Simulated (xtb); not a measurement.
BaCl (SMILES [Cl][Ba+]), charge +1, singlet, from a rough starting geometry (GFN-xTB shapes and energies of metal compounds can be far from the true ones).

Here is a job for xtb.
```
$ xtb mol.xyz --gfn 2 --chrg 1 --opt vtight --json

# file mol.xyz
2

Ba    -0.76127281    -0.77482231    -0.76067125
Cl     0.76151824     0.79123031     0.77046799
```

What HOMO-LUMO gap does GFN2-xTB run with xtb give?

1.26 eV

What total energy at the end of the optimisation does GFN2-xTB give?

-4.6204 Eh
